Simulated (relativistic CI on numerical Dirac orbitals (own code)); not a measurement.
## Ac IV: what numerical and physical settings do to a radial Dirac CI calculation

Reference input:

```
atom Ac  Z=89  charge=3  electrons=86
nucleus A=227  rms_radius_fm=5.6697
hamiltonian dirac-coulomb  breit=on  qed=on  c_scale=1
orbitals kli  potential=per-configuration
slater_scale 1
correlation none
mixing on
grid step=0.0125 r_max=64.9
scf mixing=0.4 start=green max_iterations=150 tolerance=2e-08 node_fill=0.05
configurations
  [Xe] 4f14 5d10 6s2 6p6
  [Xe] 4f14 5d10 6s2 6p5 6d
  [Xe] 4f14 5d10 6s2 6p4 6d2
  [Xe] 4f14 5d10 5f2 6s2 6p4
  [Xe] 4f14 5d10 6s2 6p5 6f
end
```

Computed lowest total energy -25704.57093 Ha, first excitation 150211.7 cm⁻¹, 61 SCF steps. Runs with settings changed; * marks those that are bad on purpose:

| Changed | Outcome | Lowest level | ΔE (Ha) | First excitation (cm⁻¹) | SCF steps | Message |
| --- | --- | --- | --- | --- | --- | --- |
| nuclear radius 7.3707 fm | converged | 6p6 1S_0 | 5.91 | 150227.0 | 61 |  |
| Slater scale 1.2 | converged | 6p6 1S_0 | -0.0222 | 152628.1 | 61 |  |
| grid step 0.02, Breit term off | converged | 6p6 1S_0 | -33.3 | 150300.5 | 62 |  |
| SCF mixing 0.05, end of the grid at 97.35 bohr, Slater scale 0.5 | converged | 6p6 1S_0 | 0.0426 | 147004.3 | 80 |  |
| end of the grid at 16.23 bohr * | not converged |  |  |  | 62 | orbital 6f5/2 not found |
| node fill of the KLI weights 50 * | converged | 6p6 1S_0 | 1.68 | 143943.0 | 63 |  |

With so few configurations and no correlation, terms lie too far apart (by 10 to 50 % near neutrality), their order can be wrong, and levels of other configurations are missing.
